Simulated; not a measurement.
In(H)2(Me)(NH3) (CH₈InN), SMILES N.[CH3][InH2] (of its parts, which are bonded in the computed structure), neutral, multiplicity 1.

Geometry optimised at PBE0-D3(BJ)/def2-SVP. The structure was generated by enumeration; whether it is a known compound was not checked. The def2 effective core potentials stand for the cores of In; spin–orbit coupling is left out.

Two levels are set side by side: PBE/def2-SVPD and CAM-B3LYP/def2-SVPD. Energy differences of separate SCF runs at the same geometry; the states with an electron removed or added have multiplicity 2 and 2. Differences are taken from unrounded values.

```tsv
quantity	PBE
vertical ionisation energy (eV)	8.71
vertical singlet–triplet gap (eV)	5.11
```

Problem. These are the PBE values. What does CAM-B3LYP give? (The exact figures need the calculation; the answer reports its results.)

Solution. 
```
quantity                           CAM-B3LYP  PBE minus CAM-B3LYP
---------------------------------  ---------  -------------------
vertical ionisation energy (eV)         9.02                -0.31
vertical singlet–triplet gap (eV)       5.70                -0.59
```
